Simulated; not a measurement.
The radium ion Ra82+, configuration [He] 2s2 2p2 (the NIST ground configuration). Method: scalar-relativistic Kohn-Sham, HCTH/407, spin-unpolarised, spherical densities, point nucleus; computed with a radial shooting solver on a logarithmic mesh with Libxc functionals.

Unscreened Slater integrals over Kohn-Sham orbitals (cm^-1).

integral,value
"F0(2p,2p)",3686500
"F2(2p,2p)",1742000
"F0(2p,2s)",3475100
"G1(2p,2s)",2004700
"F0(2p,1s)",5028300
"G1(2p,1s)",977270
"F0(2s,2s)",3348100
"F0(2s,1s)",4779000
"G0(2s,1s)",519920
"F0(1s,1s)",1.4486e+07

Derived for the open shells (J is the average intra-shell exchange parameter used in DFT+U). 2p: J = F2/5 = 348400 cm^-1.

Run time: the run behind this needed 0.04 s (wall time) on one thread (processor not recorded).
